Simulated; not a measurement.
Ionisation ladder of technetium, from Tc to Tc21+. Each ion is in the ground configuration listed by NIST, and IE = E(next ion) - E(this ion). All-electron calculation, scalar-relativistic Kohn-Sham, r2SCAN, spin-polarised, spherical densities, finite nucleus; open shells are filled with parallel spins first (spin-orbit coupling, left out, can overturn this in heavy ions); meta-GGA in the generalised Kohn-Sham scheme; Fermi nuclear charge, rms radius 4.4112 fm. Program: a radial shooting solver on a logarithmic mesh with Libxc functionals.

| species | configuration | IE, Delta-SCF (eV) | -e(HOMO) (eV) | HOMO | <r> HOMO (bohr) | IE, NIST (eV) | kind | error (eV) |
|---|---|---|---|---|---|---|---|---|
| Tc | [Kr] 4d5 5s2 | 6.543 | 4.344 | 5s down | 3.65 | 7.119 | exp. | -0.576 |
| Tc+ | [Kr] 4d5 5s1 | 15.516 | 12.427 | 5s up | 2.93 | 15.260 | semi-emp. | +0.256 |
| Tc2+ | [Kr] 4d5 | 30.333 | 24.143 | 4d up | 1.59 | 29.550 | semi-emp. | +0.783 |
| Tc3+ | [Kr] 4d4 | 43.500 | 36.734 | 4d up | 1.50 | 41 | theory | +2.500 |
| Tc4+ | [Kr] 4d3 | 57.679 | 50.441 | 4d up | 1.43 | 57 | theory | +0.679 |
| Tc5+ | [Kr] 4d2 | 72.693 | 65.067 | 4d up | 1.37 | 72 | theory | +0.693 |
| Tc6+ | [Kr] 4d1 | 88.361 | 80.448 | 4d up | 1.31 | 88 | theory | +0.361 |
| Tc7+ | [Kr] | 152.67 | 143.17 | 4p | 1.09 | 150 | theory | +2.7 |
| Tc8+ | [Ar] 3d10 4s2 4p5 | 171.82 | 162.28 | 4p down | 1.07 | 169 | theory | +2.8 |
| Tc9+ | [Ar] 3d10 4s2 4p4 | 190.76 | 181.41 | 4p down | 1.05 | 190 | theory | +0.9 |
| Tc10+ | [Ar] 3d10 4s2 4p3 | 218.49 | 208.11 | 4p up | 1.03 | 214 | theory | +4.5 |
| Tc11+ | [Ar] 3d10 4s2 4p2 | 239.37 | 229.00 | 4p up | 1.01 | 239 | theory | +0.4 |
| Tc12+ | [Ar] 3d10 4s2 4p1 | 259.93 | 249.80 | 4p up | 0.994 | 262.1 | semi-emp. | -2.1 |
| Tc13+ | [Ar] 3d10 4s2 | 313.83 | 304.46 | 4s | 0.934 | 311 | theory | +2.8 |
| Tc14+ | [Ar] 3d10 4s1 | 339.37 | 329.85 | 4s up | 0.921 | 338.6 | semi-emp. | +0.8 |
| Tc15+ | [Ar] 3d10 | 608.05 | 581.96 | 3d | 0.388 | 604 | theory | +4.0 |
| Tc16+ | [Ar] 3d9 | 661.39 | 634.66 | 3d down | 0.381 | 655 | theory | +6.4 |
| Tc17+ | [Ar] 3d8 | 715.99 | 688.66 | 3d down | 0.375 | 713 | theory | +3.0 |
| Tc18+ | [Ar] 3d7 | 771.74 | 743.87 | 3d down | 0.369 | 773 | theory | -1.3 |
| Tc19+ | [Ar] 3d6 | 828.46 | 800.15 | 3d down | 0.363 | 829 | theory | -0.5 |
| Tc20+ | [Ar] 3d5 | 909.89 | 879.66 | 3d up | 0.353 | 904 | theory | +5.9 |
| Tc21+ | [Ar] 3d4 | 971.56 | 940.74 | 3d up | 0.348 | 968 | theory | +3.6 |

Reference values: NIST Atomic Spectra Database (exp. = measured, semi-emp. = semi-empirical, theory = theoretical value adopted there). The ionisation energy per charge of the ion left behind rises most, in proportion, at Tc15+ ([Ar] 3d10), from 22.624 to 38.003 eV. Against the entries that are not theoretical the mean signed error is -0.9 % and the largest -8.1 %. Open shells are spherical and high-spin; term and fine-structure splittings are not resolved.

Time and hardware: 23 timed runs behind this needed 0.1 to 2.6 s of wall time each (median 0.14 s), on one thread (processor not recorded).
